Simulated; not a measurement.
Spin polarisation of the 5f2 shell in neutral protactinium. Start: [Rn] 5f(up 1, down 1) 6d(up 0.5, down 0.5) 7s2; electrons of 5f are moved from spin down to spin up, other shells keep equal spins. Method: scalar-relativistic Kohn-Sham, BLYP, spin-polarised, spherical densities, finite nucleus; Fermi nuclear charge, rms radius of each element as measured or else 0.836 A^(1/3) + 0.57 fm; computed with a radial shooting solver on a logarithmic mesh with Libxc functionals.

\begin{tabular}{lrrrrrr}
moment (Bohr magnetons) & E - E(0) (eV) & e(5f up) (eV) & e(5f down) (eV) & 6d down minus up (eV) & 7s down minus up (eV) & 6p down minus up (eV) \\ \hline
0 & 0.000 & -2.130 & -2.130 & 0.000 & 0.000 & 0.000 \\
0.5 & -0.030 & -2.244 & -2.007 & 0.078 & 0.037 & 0.210 \\
1 & -0.119 & -2.348 & -1.874 & 0.157 & 0.073 & 0.419 \\
1.5 & -0.267 & -2.442 & -1.733 & 0.235 & 0.110 & 0.627 \\
2 & -0.474 & -2.525 & -1.582 & 0.313 & 0.147 & 0.835 \\
\end{tabular}

At moment 2 the spin-polarisation energy is -0.474 eV and the 5f exchange splitting 0.943 eV, that is 0.471 eV per Bohr magneton; E = -I m^2/4 would give I = 0.474 eV.

Cost: 5 timed runs behind this took 0.26 to 0.27 s of wall time each (median 0.26 s), on one thread (processor not recorded).
